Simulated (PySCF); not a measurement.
Ge4H10O2

The system: Ge4H10O2, a small molecule; neutral, singlet. The structure, one conformer, was relaxed in the gas phase by PBE0-D3(BJ)/def2-SVP. No frequency run checks that it is a minimum.

SMILES: [OH][Ge]([GeH3])([GeH3])[O][GeH3]

| atom | x (Å) | y (Å) | z (Å) |
| --- | --- | --- | --- |
| Ge1 | 0.010 | -0.142 | -0.465 |
| Ge2 | -1.924 | -1.354 | 0.377 |
| Ge3 | -0.182 | 1.167 | -2.503 |
| O4 | 0.609 | 1.034 | 0.737 |
| Ge5 | 1.310 | 0.633 | 2.327 |
| O6 | 1.266 | -1.411 | -0.605 |
| H7 | -2.691 | -0.470 | 1.376 |
| H8 | -2.863 | -1.707 | -0.791 |
| H9 | -1.468 | -2.646 | 1.074 |
| H10 | -0.733 | 0.297 | -3.648 |
| H11 | -1.127 | 2.359 | -2.278 |
| H12 | 1.210 | 1.691 | -2.902 |
| H13 | 0.523 | -0.544 | 2.943 |
| H14 | 2.793 | 0.253 | 2.160 |
| H15 | 1.164 | 1.902 | 3.182 |
| H16 | 2.094 | -1.071 | -0.963 |

Shieldings: GIAO PBE0/pcSseg-1. Shifts are against computed references at the same level: H TMS (σ 31.27 ppm). Core levels by delta-SCF with SCAN, pcX-2 on the ionised atom and pcseg-1 elsewhere, spin-free X2C; from the vacuum level, for chosen atoms.

**Question.** Give the shieldings and core levels atom by atom.

**Answer.** 
```tsv
atoms	bonded to	σ (ppm)	δ (ppm)	core level (eV)
Ge1	2 Ge + 2 O	1199.6	-	-
Ge2	1 Ge + 3 H	1652.3	-	-
Ge3	1 Ge + 3 H	1655.1	-	-
O4	2 Ge	272.1	-	1s 536.57
Ge5	1 O + 3 H	1413.4	-	-
O6	1 Ge + 1 H	253.3	-	1s 537.60
H7 H8 H9	1 Ge	27.49	3.78	-
H10 H11 H12	1 Ge	27.64	3.63	-
H13 H14 H15	1 Ge	26.16	5.11	-
H16	1 O	29.80	1.46	-
```

Values are those of this one static structure, with the three H of a rotating XH3 group averaged; atoms that internal rotation interchanges would show their mean in an NMR spectrum.

**Question.** Which of O4, O6 holds its core electrons tightest, and by how much against the loosest?

**Answer.** O6 (bonded to 1 Ge + 1 H), by 1.03 eV over O4 (bonded to 2 Ge).

**Question.** By CAM-B3LYP/def2-SVPD (TDDFT singlets, Tamm-Dancoff triplets, ionisation by delta-SCF), where does absorption start, and what does vertical ionisation take?

**Answer.** The lowest singlet lies at 5.93 eV (f 0.025), the strongest of the first 6 at 6.41 eV (f 0.541), the lowest triplet at 5.34 eV; vertical ionisation takes 9.16 eV.

Shieldings and excitations lack spin-orbit coupling, which matters at and next to atoms heavier than Zn.

The 3 runs behind this took 6.9 min in all, one thread each of Arm Neoverse V1 on a shared host, launched as `OMP_NUM_THREADS=1 python cluster_run.py task.json out`.
